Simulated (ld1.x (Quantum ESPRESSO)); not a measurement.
**titanium (Ti) PAW: all-electron and pseudo phase curves**

* Element: titanium
* Generator: ld1.x (Quantum ESPRESSO) 7.5
* Type: PAW
* Functional: PBE
* Relativity: scalar-relativistic
* Frozen core: [Ne]
* Valence charge: 12
* Reference configuration: 3s2 3p6 3d2 4s0 4p0 (charge +2)
* Partial waves: 3s (bound): rcut 1.35, rcutus 1.50 bohr; 4s (bound, empty): rcut 1.35, rcutus 1.50 bohr; 3p (bound): rcut 1.45, rcutus 1.65 bohr; 4p (bound, empty): rcut 1.45, rcutus 1.65 bohr; 3d (bound): rcut 2.50, rcutus 2.65 bohr; 3d channel at 2.7 Ry: rcut 2.50, rcutus 2.65 bohr
* Local potential: all-electron potential smoothed inside 1.25 bohr (lloc = -1)
* Core correction: Bessel-smoothed model core inside 0.85 bohr
* Augmentation charge: BESSEL, radius 0.95 bohr

The phase is arctan(r·u′/u) with u = r·R(r), unwrapped; energies in Ry, scanned from -8 to 5 Ry. A pole is an energy at which the radial function vanishes at the test radius. The pseudo phase is shifted by a multiple of π to meet the all-electron one at the reference energy, and phase errors are pseudo minus all-electron; the curves can meet again beyond the range given. Levels narrower than the energy grid can be missing from the lists of poles. n/a: not evaluated, since a narrow level or a reset projector energy made the automatic matching unsafe.

| channel | radius (bohr) | reference energy (Ry) | poles, all-electron | poles, pseudo | unbroken range about the reference energy with phases within 0.05 rad | phase error 1 Ry above the reference energy (rad) |
| --- | --- | --- | --- | --- | --- | --- |
| s | 2.90 | -1.24 | 0.36 | 0.36 | n/a | n/a |
| p | 2.90 | -0.91 | -4.00, 1.18 | -4.00, 1.16 | below 3.5 | -0.001 |
| d | 2.90 | -1.45 | -1.29, 2.50 | -1.29, 2.50 | below 0.0 | +0.016 |

The ghost test of this file was not conclusive. Its overlap operator is not positive definite in a basis up to 400 Ry (lowest eigenvalue p -0.48), so the file is unfit for use: the generalised eigenproblem breaks down once the basis is large enough, and its test numbers describe a broken file.

Phases in the d channel:

| E (Ry) | all-electron | pseudo |
| --- | --- | --- |
| -8.00 | 1.441 | 1.441 |
| -7.76 | 1.439 | 1.439 |
| -7.52 | 1.436 | 1.436 |
| -7.28 | 1.434 | 1.434 |
| -7.04 | 1.431 | 1.431 |
| -6.80 | 1.428 | 1.428 |
| -6.56 | 1.425 | 1.425 |
| -6.32 | 1.422 | 1.422 |
| -6.08 | 1.418 | 1.419 |
| -5.84 | 1.415 | 1.415 |
| -5.60 | 1.410 | 1.411 |
| -5.36 | 1.406 | 1.406 |
| -5.12 | 1.401 | 1.402 |
| -4.88 | 1.396 | 1.397 |
| -4.64 | 1.390 | 1.391 |
| -4.40 | 1.384 | 1.385 |
| -4.16 | 1.377 | 1.377 |
| -3.92 | 1.369 | 1.369 |
| -3.68 | 1.359 | 1.360 |
| -3.44 | 1.349 | 1.350 |
| -3.20 | 1.336 | 1.337 |
| -2.96 | 1.321 | 1.322 |
| -2.72 | 1.301 | 1.303 |
| -2.48 | 1.275 | 1.277 |
| -2.24 | 1.236 | 1.239 |
| -2.00 | 1.168 | 1.172 |
| -1.76 | 0.992 | 0.998 |
| -1.52 | -0.442 | -0.438 |
| -1.28 | -1.589 | -1.587 |
| -1.04 | -1.761 | -1.756 |
| -0.80 | -1.857 | -1.849 |
| -0.56 | -1.949 | -1.936 |
| -0.32 | -2.068 | -2.047 |
| -0.08 | -2.259 | -2.221 |
| 0.16 | -2.620 | -2.545 |
| 0.40 | -3.264 | -3.150 |
| 0.64 | -3.884 | -3.812 |
| 0.88 | -4.220 | -4.188 |
| 1.12 | -4.396 | -4.380 |
| 1.36 | -4.500 | -4.492 |
| 1.60 | -4.569 | -4.565 |
| 1.84 | -4.620 | -4.617 |
| 2.08 | -4.659 | -4.658 |
| 2.32 | -4.691 | -4.691 |
| 2.56 | -4.720 | -4.720 |
| 2.80 | -4.746 | -4.746 |
| 3.04 | -4.771 | -4.771 |
| 3.28 | -4.796 | -4.795 |
| 3.52 | -4.824 | -4.821 |
| 3.76 | -4.855 | -4.850 |
| 4.00 | -4.893 | -4.883 |
| 4.24 | -4.942 | -4.924 |
| 4.48 | -5.011 | -4.977 |
| 4.72 | -5.120 | -5.052 |
| 4.96 | -5.320 | -5.167 |

The calculation behind this took 1.6 s on one thread (processor not recorded).
